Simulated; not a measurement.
The numbers below are computed, except where a source is named.
Al V, 9 electrons, occupied as [He] 2s2 2p5.

Level of theory: scalar-relativistic Kohn-Sham, PBE, spin-unpolarised, spherical densities, finite nucleus; Fermi nuclear charge, rms radius 3.061 fm (a radial shooting solver on a logarithmic mesh with Libxc functionals).

Energy parts (eV):
total: -6429.216
kinetic: 6443.591
electron-nucleus: -14753.802
Hartree: 2332.093
exchange-correlation: -451.098

Orbitals (lengths in bohr, moments of r in powers of bohr):
[
 {"orbital": "1s", "occ.": "2", "eigenvalue (eV)": "-1590.649", "<1/r>": "12.64"},
 {"orbital": "2s", "occ.": "2", "eigenvalue (eV)": "-176.3150", "<1/r>": "2.423"},
 {"orbital": "2p", "occ.": "5", "eigenvalue (eV)": "-138.6746", "<1/r>": "2.317"},
 {"orbital": "3s", "occ.": "0", "eigenvalue (eV)": "-48.2513", "<1/r>": "0.7790"}
]

The highest occupied level is 2p at -138.67 eV. The electron density at the nucleus is 1507 e/bohr^3 (large components only). For comparison, the ionisation energy in NIST's Atomic Spectra Database is 153.83 eV (semi-empirical). In exact Kohn-Sham theory the highest level is minus the ionisation energy, but local and semilocal functionals leave it too shallow, through self-interaction and a potential that decays too fast; potentials with the right tail come closer.

Beside tabulated values, note that spin-unpolarised runs miss the spin-polarisation part of the exchange energy of open shells.

Cost: the calculation behind this took 0.05 s of wall time on one thread of Intel Xeon Platinum 8488C. The host was shared with other jobs, which can slow a run.
